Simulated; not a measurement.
Initial-state core-level shifts of neutral actinium when its valence configuration changes from [Rn] 6d1 7s2. Calculated with a radial shooting solver on a logarithmic mesh with Libxc functionals: non-relativistic Kohn-Sham, TPSS, spin-polarised, spherical densities, point nucleus; open shells are filled with parallel spins first (spin-orbit coupling, left out, can overturn this in heavy ions); meta-GGA in the generalised Kohn-Sham scheme; relativity is left out, which matters for an element this heavy. Shifts are changes of the shell-averaged eigenvalues in eV (positive: less bound); the change of the density at the nucleus, which sets a Mossbauer isomer shift, is in e/bohr^3, on a base of 5.084e+05.

valence,3d,4d,4f,5d,density at nucleus
5f0.5 6d0.5 7s2,+2.551,+2.515,+2.534,+2.239,-4.81
5f1 6d1 7s1,+6.619,+6.551,+6.586,+6.076,-16.57
6d1.5 7s1.5,+1.025,+1.019,+1.019,+1.013,-4.69
7s2 7p1,-2.911,-2.892,-2.891,-2.858,+4.30
5f0.5 6d1 7s1 7p0.5,+3.149,+3.108,+3.126,+2.837,-11.93
5f1 7s2,+4.951,+4.888,+4.925,+4.384,-9.44
5f0.5 6d2 7p0.5,+4.806,+4.757,+4.775,+4.497,-19.90
6d0.5 7s2 7p0.5,-1.462,-1.453,-1.453,-1.439,+2.11
5f1 6d0.5 7s1.5,+5.797,+5.732,+5.767,+5.240,-13.37

Time and hardware: 10 timed runs behind this took 0.31 to 0.36 s of wall time each (median 0.34 s), on one thread (processor not recorded).
